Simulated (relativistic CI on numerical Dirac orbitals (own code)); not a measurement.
# Inner-shell lines of Pb70+

Computed by Dirac-Coulomb-Breit CI, separate exchange-only KLI orbitals for each configuration, model QED (radiative potential, 1s self-energy scaled to tabulated hydrogen-like ionisation energies), valence Slater integrals scaled by 0.9 (own radial code, finite nucleus).

Configurations in the expansion (outside the closed core 2s2 2p6): 1s2 3s2, 1s 3s2 3p, 1s 3s2 4p, 1s 3s 3p 4p, 1s2 3s 3p, 1s 3s 3p2. Levels of other configurations are missing.

The table holds the strongest lines. The upper levels have an inner-shell vacancy. Auger decay, open to those above the ionisation limit, is not computed, and radiative decays to configurations outside the model are missing too. Absolute energies can be off by a few tenths of a per cent, and at this charge the scaling can make term splittings too narrow, so close lines can change order. LS names give the leading component, which can be well under half, for lower levels too. Brackets number the levels in order of energy.

| E (eV) | Upper | Lower | A (s⁻¹) | gA (s⁻¹) |
| --- | --- | --- | --- | --- |
| 85588.6 | 1s 3s 3p2 5P_1 [8] | 1s2 3s 3p 3P°_1 [3] | 3.54e+15 | 1.06e+16 |
| 85595.3 | 1s 3s 3p2 5P_2 [12] | 1s2 3s 3p 3P°_2 [4] | 2.07e+15 | 1.03e+16 |
| 85607.6 | 1s 3s2 3p 3P°_1 [6] | 1s2 3s2 1S_0 [1] | 3.80e+15 | 1.14e+16 |
| 85609.2 | 1s 3s 3p2 3D_3 [13] | 1s2 3s 3p 3P°_2 [4] | 3.64e+15 | 2.54e+16 |
| 85614.8 | 1s 3s 3p2 1P_1 [17] | 1s2 3s 3p 1P°_1 [5] | 3.65e+15 | 1.09e+16 |
| 85618.8 | 1s 3s 3p2 3P_1 [14] | 1s2 3s 3p 3P°_2 [4] | 3.32e+15 | 9.96e+15 |
| 85632.0 | 1s 3s 3p2 1D_2 [18] | 1s2 3s 3p 1P°_1 [5] | 2.18e+15 | 1.09e+16 |
| 86223.0 | 1s 3s 3p2 3P_1 [14] | 1s2 3s 3p 3P°_0 [2] | 5.71e+15 | 1.71e+16 |
| 86226.7 | 1s 3s 3p2 3D_2 [15] | 1s2 3s 3p 3P°_1 [3] | 6.25e+15 | 3.13e+16 |
| 86227.9 | 1s 3s 3p2 5P_3 [20] | 1s2 3s 3p 3P°_2 [4] | 2.15e+15 | 1.50e+16 |
| 86242.1 | 1s 3s 3p2 1P_1 [17] | 1s2 3s 3p 3P°_1 [3] | 4.30e+15 | 1.29e+16 |
| 86248.9 | 1s 3s2 3p 1P°_1 [11] | 1s2 3s2 1S_0 [1] | 7.83e+15 | 2.35e+16 |
| 86254.0 | 1s 3s 3p2 1P_1 [23] | 1s2 3s 3p 1P°_1 [5] | 1.00e+16 | 3.01e+16 |
| 86260.2 | 1s 3s 3p2 3P_2 [21] | 1s2 3s 3p 3P°_2 [4] | 1.04e+16 | 5.22e+16 |
| 86262.4 | 1s 3s 3p2 3P_2 [24] | 1s2 3s 3p 1P°_1 [5] | 2.19e+15 | 1.09e+16 |
| 86277.4 | 1s 3s 3p2 3S_1 [22] | 1s2 3s 3p 3P°_2 [4] | 4.92e+15 | 1.48e+16 |
| 89709.0 | 1s 3s 3p 4p 3D_3 [44] | 1s2 3s 3p 3P°_2 [4] | 1.42e+15 | 9.93e+15 |
| 89966.1 | 1s 3s 3p 4p 5P_3 [54] | 1s2 3s 3p 3P°_2 [4] | 1.50e+15 | 1.05e+16 |
| 89971.7 | 1s 3s 3p 4p 3P_1 [55] | 1s2 3s 3p 3P°_2 [4] | 2.98e+15 | 8.95e+15 |
| 89980.3 | 1s 3s2 4p 1P°_1 [35] | 1s2 3s2 1S_0 [1] | 3.14e+15 | 9.41e+15 |

Run time: the calculation behind this took 0.39 s on one thread (processor not recorded).
